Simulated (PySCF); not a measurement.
Isomers C₄H₁₀OSi₂:

A. SMILES C=C[SiH2]C(=C)O[SiH3]
B. `C=C[C@@H]1C[Si@@H](O)[SiH2]1`
C. `C(#C)[Si@@H](C)O[SiH2]C`
D. SMILES CC#C[SiH2]O[SiH2]C

Spectrum 1. 1H NMR (500 MHz, computed): δ 6.10 (m, 1H), 5.82 (m, 1H), 5.02 (m, 1H), 4.98 (m, 1H), 4.89 (m, 1H), 4.42 (m, 1H), 2.53 (m, 1H), 2.10 (m, 1H), 1.68 (m, 1H), 1.15 (br s, 1H). 13C{1H} NMR (computed): δ 153.9 (CH), 113.1 (CH2), 33.0 (CH2), 28.7 (CH).

Spectrum 2. 1H NMR (500 MHz, computed): δ 5.25 (q, 2H), 5.17 (s, 2H), 2.10 (s, 3H), 0.39 (t, 3H). 13C{1H} NMR (computed): δ 112.3 (C), 86.7 (C), 6.0 (CH3), 0.2 (CH3).

Spectrum 3. 1H NMR (500 MHz, computed): δ 6.53 (m, 1H), 6.52 (m, 1H), 6.31 (m, 1H), 5.06 (br s, 1H), 4.97 (s, 3H), 4.84 (br s, 1H), 4.56 (d, 2H). 13C{1H} NMR (computed): δ 169.6 (C), 145.4 (CH2), 139.4 (CH), 108.5 (CH2).

Spectrum 4. 1H NMR (500 MHz, computed): δ 5.28 (m, 1H), 5.25 (m, 1H), 5.20 (m, 1H), 1.93 (d, 1H), 0.44 (m, 3H), 0.37 (d, 3H). 13C{1H} NMR (computed): δ 101.1 (CH), 92.6 (C), 3.2 (CH3), 0.3 (CH3).

- GFN2-xTB structure
- PBE0/pcSseg-1 with gauge-including orbitals
- run in PySCF 2.14.0 with density-fitted response routines
- one conformer, no solvent model, fast rotation and ring inversion assumed for equivalent nuclei, relativity neglected

δ = σ(ref) − σ, references computed at the same level: 1H (σref 31.72) and 13C (σref 186.93) against TMS. Where no couplings were computed, multiplicities follow the n + 1 count of equivalent neighbours, and m marks all less simple cases (inequivalent or close neighbours, rings, F or P nearby). Shifts are as computed. Against solution values, carbons near 30 ppm lie about +3 ppm off and those near 130 ppm about +5 ppm. Of 1211 compounds with measured shifts, 218 miss one by over three times the rms of a fit or turn the order of signals round; such compounds aren't used in these exercises. OH and NH positions are gas-phase values without hydrogen bonding to other molecules.

Question: Match each spectrum to its structure.

Answer: 1–B, 2–D, 3–A, 4–C.

- Spectrum 1 (B): 4 13C signals; δC 153.9 is an alkene CH; δC 113.1 is a terminal =CH2 carbon.
- Spectrum 2 (D): 4 13C signals; δC 86.7 is an alkyne carbon; δC 6.0 is a propargylic methyl carbon.
- Spectrum 3 (A): 4 13C signals; δC 169.6 is an alkene carbon bearing oxygen; δC 145.4 is a terminal =CH2 carbon.
- Spectrum 4 (C): 4 13C signals; δC 101.1 is a terminal alkyne carbon; δC 92.6 is an alkyne carbon.

Time and hardware: 4 timed runs behind this (PBE0/pcSseg-1 NMR shielding; inputs of 17 atoms) needed 34 s to 1.8 min of wall time each, on one thread of various Arm Neoverse and Intel Xeon processors (where recorded). Some hosts were shared, so the times are rough.
